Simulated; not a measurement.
Reaction (formal exchange of groups at a Zr–Cl bond): `CC(C)[O][Zr]([OH])([OH])[Cl]` + `C=COC(C)C` → `CC(C)[O][Zr]([OH])([OH])[O]C(C)C` + `C=CCl`

Program: an electronic-structure code. Geometries: PBE0-D4/def2-TZVP. ΔE: electronic, gas phase. CCSD(T)/CBS adds triple-zeta CCSD(T) − MP2 to the extrapolated MP2 energy (def2 sets, frozen cores). This one scheme is used for every species. DFT in def2-TZVPP. def2 core potentials past Kr. For Zr outer-core shells are correlated without core-valence functions, which leaves a few kJ/mol of doubt a bond. Each species was taken in one conformer, which may not be the lowest.

```
             level  ΔE (kcal/mol)  difference from CCSD(T)/CBS
         revPBE-D4           11.9                          1.2
         r2SCAN-D4           13.5                          2.8
           r2SCAN0           14.2                          3.5
         CAM-B3LYP           12.1                          1.4
     CCSD/def2-SVP           10.9                          0.2
     HF/def2-TZVPP           14.1                          3.4
SCS-MP2/def2-TZVPP           10.4                         -0.3
CCSD(T)/def2-TZVPP           10.9                          0.2
     HF/def2-QZVPP           14.0                          3.3
    MP2/def2-QZVPP           10.8                          0.1
       CCSD(T)/CBS           10.7                            0
```

Largest T1 diagnostic among the species: 0.015.

In def2-TZVPP, CCSD(T) changes the Hartree–Fock value by −3.2 kcal/mol (the triples alone add −0.1 kcal/mol) and MP2 changes it by −3.2 kcal/mol. From BLYP to BHLYP (50 % exact exchange), in def2-TZVPP and without D4, ΔE moves by +2.2 kcal/mol.

CCSD(T)/CBS has its own doubt, a few kJ/mol and more with outer-core shells, so smaller differences from it don't rank the levels.

Wall-clock times of runs on species here (6 to 27 atoms): revPBE-D4/def2-TZVPP single point (4 runs), 0.45 to 10 s each on 2 to 11 threads, plus one NVIDIA H100 GPU for 3 of the runs; PBE0-D4/def2-TZVP relaxation (4 runs), 4.2 s to 3 min each on 2 to 11 threads, plus one NVIDIA H100 GPU for 3 of the runs. They ran on AMD EPYC 7R13 or Intel Xeon Platinum 8488C. The hosts and some GPUs were shared, so the times are rough. The program was a development build.
